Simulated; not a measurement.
Values are calculated unless marked as measured or tabulated.
Bk3+, 94 electrons, occupied as [Rn] 5f8.

Level of theory: scalar-relativistic Kohn-Sham, LDA (Slater exchange, Perdew-Wang correlation), spin-polarised, spherical densities, finite nucleus; open shells are filled with parallel spins first (spin-orbit coupling, left out, can overturn this in heavy ions); Fermi nuclear charge, rms radius 5.82 fm (estimated from 0.836 A^(1/3) + 0.57 fm) (a radial shooting solver on a logarithmic mesh with Libxc functionals).

Energy parts (eV):
part                       energy
total                  -871612.53
kinetic                1047841.31
electron-nucleus      -2225209.01
Hartree                 319462.18
exchange-correlation    -13707.02

Orbitals (lengths in bohr, moments of r in powers of bohr; <r^-3> diverges for s and p1/2):
orbital	occ.	eigenvalue (eV)	<1/r>	<r^-3>	<r^4>
1s up	1	-131991.7	135.1	-	1.474e-07
1s down	1	-131991.7	135.1	-	1.474e-07
2s up	1	-25219.33	31.90	-	0.00001964
2s down	1	-25219.28	31.90	-	0.00001964
2p up	3	-20565.46	25.85	59640	0.00001888
2p down	3	-20565.42	25.85	59640	0.00001888
3s up	1	-6496.534	11.70	-	0.0006908
3s down	1	-6495.788	11.70	-	0.0006907
3p up	3	-5220.393	10.02	14770	0.0008579
3p down	3	-5219.616	10.02	14770	0.0008578
3d up	5	-4197.869	9.235	1561	0.0006670
3d down	5	-4197.237	9.236	1561	0.0006668
4s up	1	-1725.898	5.127	-	0.01359
4s down	1	-1725.347	5.127	-	0.01359
4p up	3	-1309.694	4.446	3996	0.01938
4p down	3	-1309.182	4.446	3996	0.01937
4d up	5	-920.9891	4.014	389.0	0.02396
4d down	5	-920.4250	4.015	389.0	0.02392
4f up	7	-520.2441	3.677	88.89	0.02532
4f down	7	-519.4582	3.678	88.91	0.02523
5s up	1	-415.3785	2.357	-	0.2282
5s down	1	-412.9758	2.363	-	0.2264
5p up	3	-283.0320	2.015	1008	0.3825
5p down	3	-280.0545	2.021	1015	0.3795
5d up	5	-152.1559	1.687	81.62	0.7476
5d down	5	-148.7230	1.692	82.27	0.7451
5f up	7	-33.4010	1.149	9.599	5.015
5f down	1	-30.0900	1.132	9.364	5.859
6s up	1	-83.8595	1.013	-	5.207
6s down	1	-80.7882	1.003	-	5.418
6p up	3	-51.7916	0.8014	166.6	12.48
6p down	3	-49.5372	0.7867	158.5	13.38
6d up	0	-23.9458	0.5401	7.656	58.44
6d down	0	-22.8789	0.5222	6.926	65.85
7s up	0	-23.9201	0.4248	-	136.7
7s down	0	-23.3341	0.4177	-	145.9

The highest occupied level is 5f down at -30.090 eV. The spin density at the nucleus is -20.00 e/bohr^3 (1s 0.02, 2s -4.33, 3s -18.63, 4s 13.44, 5s -71.61, 6s 61.10). The density falls to 0.001 e/bohr^3 at r = 3.40 bohr. Summed over all electrons, <r^2> = 49.67 bohr^2, which gives a Langevin (diamagnetic) susceptibility term of -39.3 x 10^-6 cm^3/mol. The electron density at the nucleus is 1.05e+07 e/bohr^3 (large components only). Spin moment in Bohr magnetons: 6. For comparison, the ionisation energy in NIST's Atomic Spectra Database is 36.0 eV (semi-empirical). In exact Kohn-Sham theory the highest level is minus the ionisation energy, but local and semilocal functionals leave it too shallow, through self-interaction and a potential that decays too fast; potentials with the right tail come closer.

The run behind this needed 0.34 s (wall time) on one thread of Intel Xeon Platinum 8559C. The host was shared, so the time is rough.
